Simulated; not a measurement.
Computed with an electronic-structure code.

C₃H₆Se (`C1C[Se]C1`) at its PBE0-D4/def2-TZVP geometry, where that method's forces vanish. Total charge 0; spin multiplicity 1.

```json
{"atom": "C1", "x (Å)": "-0.397", "y (Å)": "0.296", "z (Å)": "0.514"}
{"atom": "C2", "x (Å)": "0.973", "y (Å)": "0.698", "z (Å)": "-0.037"}
{"atom": "Se3", "x (Å)": "0.637", "y (Å)": "-0.310", "z (Å)": "-1.703"}
{"atom": "C4", "x (Å)": "-0.653", "y (Å)": "-0.943", "z (Å)": "-0.347"}
{"atom": "H5", "x (Å)": "-0.429", "y (Å)": "0.124", "z (Å)": "1.594"}
{"atom": "H6", "x (Å)": "-1.130", "y (Å)": "1.069", "z (Å)": "0.272"}
{"atom": "H7", "x (Å)": "1.809", "y (Å)": "0.251", "z (Å)": "0.502"}
{"atom": "H8", "x (Å)": "1.149", "y (Å)": "1.762", "z (Å)": "-0.181"}
{"atom": "H9", "x (Å)": "-1.667", "y (Å)": "-1.078", "z (Å)": "-0.717"}
{"atom": "H10", "x (Å)": "-0.293", "y (Å)": "-1.869", "z (Å)": "0.102"}
```

(1) For each bond, give half the difference of the two atoms' forces along it (eV/Å; positive pushes the atoms apart) under PBE-D4, r2SCAN-D4, B3LYP-D4, ωB97M-V in def2-TZVPP. (Estimate.)

## Answers

(1) The calculation gave: 
```tsv
bond	length (Å)	PBE-D4	r2SCAN-D4	B3LYP-D4	ωB97M-V
C1–C2	1.531	0.04	0.12	0.21	0.21
C1–C4	1.531	0.04	0.12	0.21	0.21
C1–H5	1.094	0.09	-0.05	-0.13	-0.16
C1–H6	1.092	0.10	-0.06	-0.11	-0.11
C2–Se3	1.976	0.32	0.25	0.42	0.00
C2–H7	1.090	0.08	-0.07	-0.14	-0.11
C2–H8	1.088	0.06	-0.07	-0.16	-0.10
Se3–C4	1.976	0.32	0.25	0.42	0.00
C4–H9	1.088	0.06	-0.07	-0.16	-0.10
C4–H10	1.090	0.08	-0.07	-0.14	-0.11
```

B3LYP here is the variant with VWN-RPA as its local correlation; programs differ in this.

Wall-clock times of runs on this molecule (10 atoms): PBE-D4/def2-TZVPP single point, 2.5 s; PBE0-D4/def2-TZVPP single point, 2.8 s; B3LYP-D4/def2-TZVPP single point, 4.4 s; r2SCAN-D4/def2-TZVPP single point, 4.9 s; wB97M-V/def2-TZVPP single point, 11 s; PBE0-D4/def2-TZVP relaxation, 51 s. They ran on 4 threads of Arm Neoverse V1. The hosts were shared, so the times are rough. The program was a development build.
